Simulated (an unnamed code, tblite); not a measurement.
Spin states of WCp(SnMe3)(CO)3 (C₁₁H₁₄O₃SnW), each relaxed with PBE-D4/def2-SVP in the unnamed code. Electronic energies in the gas phase.

In the def2 sets Sn, W take a core potential; there is no spin–orbit coupling. The xTB rows come from tblite. Single mean-field runs in def2-TZVP are fitted with def2-universal-jkfit.

Singlet geometry:

Cartesian coordinates in Å:
```
W 0.761 -0.814 0.850
C -1.174 -1.899 -0.075
C -1.306 -1.886 1.354
C -0.240 -2.667 1.904
C 0.558 -3.161 0.809
C -0.023 -2.686 -0.409
H -1.863 -1.431 -0.788
H -2.094 -1.377 1.921
H -0.076 -2.876 2.968
H 1.436 -3.811 0.892
H 0.341 -2.892 -1.423
Sn -0.274 1.366 -0.752
C 0.939 3.162 -0.655
C -0.385 0.688 -2.827
C -2.287 1.813 -0.025
H 0.490 3.956 -1.283
H 1.959 2.939 -1.023
H 0.997 3.513 0.392
H 0.626 0.396 -3.172
H -1.068 -0.178 -2.926
H -0.760 1.515 -3.463
H -2.948 0.930 -0.124
H -2.234 2.110 1.040
H -2.714 2.649 -0.614
C 2.094 -0.211 -0.494
O 2.884 0.062 -1.319
C 2.400 -0.831 1.973
O 3.355 -0.880 2.644
C 0.428 0.799 1.959
O 0.178 1.703 2.666
```

Triplet geometry:

Cartesian coordinates in Å:
```
W 0.986 -0.648 0.731
C -0.710 -2.132 -0.374
C -0.814 -2.347 1.039
C 0.436 -2.855 1.504
C 1.303 -3.005 0.360
C 0.571 -2.607 -0.797
H -1.511 -1.773 -1.031
H -1.678 -2.092 1.663
H 0.680 -3.122 2.539
H 2.321 -3.413 0.372
H 0.959 -2.573 -1.822
Sn -0.602 1.338 -0.533
C 0.340 3.248 -0.037
C -0.666 1.124 -2.706
C -2.659 1.344 0.201
H -0.242 4.067 -0.504
H 1.377 3.263 -0.423
H 0.350 3.379 1.061
H 0.363 1.110 -3.112
H -1.180 0.185 -2.989
H -1.219 1.978 -3.146
H -3.166 0.393 -0.058
H -2.662 1.469 1.300
H -3.217 2.181 -0.263
C 2.102 -0.036 -0.854
O 2.736 0.558 -1.648
C 2.625 -0.252 1.792
O 3.592 -0.072 2.423
C 0.011 0.266 2.261
O -0.426 1.023 3.052
```

Only these spin states were relaxed.

```tsv
level	triplet − singlet (kJ/mol)	lowest of these
GFN1-xTB	210.0	singlet
GFN2-xTB	173.8	singlet
r2SCAN-D4/def2-TZVP	221.4	singlet
PBE0-D4/def2-TZVP	232.3	singlet
```

Estimate the rows for PBE-D4/def2-TZVP, BHLYP-D4/def2-TZVP, CAM-B3LYP-D4/def2-TZVP, ωB97X-V/def2-TZVP.


```csv
level,triplet − singlet (kJ/mol),lowest of these
PBE-D4/def2-TZVP,223.5,singlet
BHLYP-D4/def2-TZVP,223.7,singlet
CAM-B3LYP-D4/def2-TZVP,225.1,singlet
ωB97X-V/def2-TZVP,238.1,singlet
```

The xTB methods have no spin-polarisation term.

How do the metal–ligand distances follow the spin state?


```csv
state,donor atoms,mean metal–ligand distance (Å),range (Å),Mulliken spin on the metal (PBE0)
singlet,9,2.305,1.98–2.90,0
triplet,9,2.359,1.99–2.84,0.99
```

⟨S²⟩ at PBE0-D4/def2-TZVP: singlet 0.00 (pure 0.00), triplet 2.01 (pure 2.00).

Time and hardware: timed runs behind this (inputs of 30 atoms), on AMD EPYC 7R13. For example: BHLYP-D4/def2-TZVP single point in the unnamed code (2 runs), 4 to 7.5 s each on one NVIDIA H100 GPU, with 2 threads; CAM-B3LYP-D4/def2-TZVP single point in the unnamed code (2 runs), 6 to 11 s each on one NVIDIA H100 GPU, with 2 threads; PBE-D4/def2-SVP relaxation in the unnamed code (2 runs), 36 to 81 s each on one NVIDIA H100 GPU, with 2 threads. The hosts and some GPUs were shared, and the unnamed code was a development build.
